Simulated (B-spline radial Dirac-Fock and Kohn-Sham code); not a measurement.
What relativity does to the binding energies of U³⁺

System: U³⁺, configuration [Rn] 5f3.

Both columns are ΔSCF binding energies of the configuration average from a radial B-spline solver: non-relativistic Hartree-Fock with a point nucleus, and Dirac-Fock with a finite nucleus and the Coulomb interaction alone, averaged over the two j levels with weights 2j+1.

```tsv
shell	Hartree-Fock (eV)	Dirac-Fock (eV)	shift (eV)	shift (%)
1s	101074.8	116358.3	+15283.50	+15.12
2s	17681.5	21896.3	+4214.76	+23.84
2p	17080.8	18530.3	+1449.54	+8.49
3s	4526.7	5609.2	+1082.54	+23.91
3p	4233.7	4647.8	+414.06	+9.78
3d	3692.2	3661.1	-31.12	-0.84
4s	1192.3	1484.4	+292.10	+24.50
4p	1056.2	1161.7	+105.57	+10.00
4d	804.0	790.8	-13.18	-1.64
4f	453.4	414.8	-38.63	-8.52
5s	290.3	358.8	+68.48	+23.59
5p	235.4	255.6	+20.12	+8.55
5d	138.4	131.4	-6.94	-5.02
5f	36.63	29.58	-7.06	-19.26
6s	66.09	79.09	+13.00	+19.67
6p	48.31	51.01	+2.70	+5.59
```

Relativity binds 1s, 2s, 2p, 3s, 3p, 4s, 4p, 5s, 5p, 6s, 6p more strongly, among those listed most of all 4s in relative terms, and 3d, 4d, 4f, 5d, 5f more weakly, because the contracted s and p shells screen the nucleus better.

Values without a named source are computed, but for edge energies of neutral atoms, which are taken from tables.
